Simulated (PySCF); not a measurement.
The same groups moved round the core (silole cyano). Isolated molecules, 0 K electronic values unless said otherwise. Strings in code marks are SMILES.

The dipole moment from two functionals at the same geometries (B3LYP-D3(BJ)/def2-SVP), both in PySCF: PBE-D3(BJ)/def2-TZVP and B3LYP-D3(BJ)/def2-TZVP. B3LYP has the VWN-RPA correlation part, as in Gaussian. 

```csv
species,PBE-D3(BJ)/def2-TZVP (D)
`[SiH2]1C(C#N)=CC=C1`,4.85
`C1(C#N)=C[SiH2]C=C1`,3.90
`N#C[SiH]1C=CC=C1`,4.22
```

Problem. What does B3LYP-D3(BJ)/def2-TZVP give for each?

Solution. 
- `[SiH2]1C(C#N)=CC=C1`: 4.98
- `C1(C#N)=C[SiH2]C=C1`: 4.02
- `N#C[SiH]1C=CC=C1`: 4.30
Over these rows, drawn at random from the members with no instability flagged (it was tested for open shells, ions and some series alone), PBE minus B3LYP-D3(BJ): mean -0.11 D, from -0.13 D to -0.07 D.
